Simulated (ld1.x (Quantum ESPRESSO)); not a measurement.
## Configuration tests for astatine (At) (TM)

```
Element                 : astatine
Generator               : ld1.x (Quantum ESPRESSO) 7.5
Type                    : norm-conserving Troullier–Martins (Kleinman–Bylander form)
Functional              : PBEsol
Relativity              : scalar-relativistic
Frozen core             : [Xe] 4f14 5d10
Valence charge          : 7
Reference configuration : 6s2 6p4 (charge +1)
Partial waves           : 6s (bound): rc 1.65 bohr; 6p (bound): rc 1.80 bohr; 6d channel at 0.15 Ry: rc 1.95 bohr
Local potential         : the d channel
Core correction         : none
```

Energies are relative to the spin-unpolarised reference configuration 6s2 6p4; without spin polarisation the order of configurations can differ from experiment. The frozen-core shift is the all-electron ΔE with the core orbitals held at their reference shape minus the fully relaxed ΔE.

```tsv
valence configuration	charge	ΔE all-electron (eV)	error AE − PS (meV)	frozen-core shift (meV)
6s2 6p5	0	-10.519	+1.5	+1.7
6s2 6p3	+2	18.756	-16	+25
6s1 6p5	+1	13.577	+7.6	+21
6s1 6p6	0	2.385	+7.8	+3.0
6s2 6p5.3	-0.3	-12.202	+0.4	+3.6
```

(1) What are ΔE and the potential's error for 6s2 6p1?

(2) What are ΔE and the potential's error for 6s2 6p2?

Levels in the configuration 6s1 6p6:

```
level  all-electron (eV)  pseudo (eV)
   6s            -20.381      -20.357
   6p             -7.313       -7.307
```

Note: ghost states, extra bound levels that the all-electron valence spectrum of the same l lacks: s at -463.5 eV, p at -252.6 eV. A true bound ghost makes a file unfit for plane-wave use.

Answers

(1) ΔE = 83.636 eV all-electron; the error (AE − PS) is -108 meV.

(2) ΔE = 46.452 eV all-electron; the error (AE − PS) is -55 meV.

ld1.x printed “convergence not achieved” for 7 of the counted tests; their residual had stalled under 1e-8, short of the target of 1e-14.

The run behind this needed 8.6 s on one thread (processor not recorded).
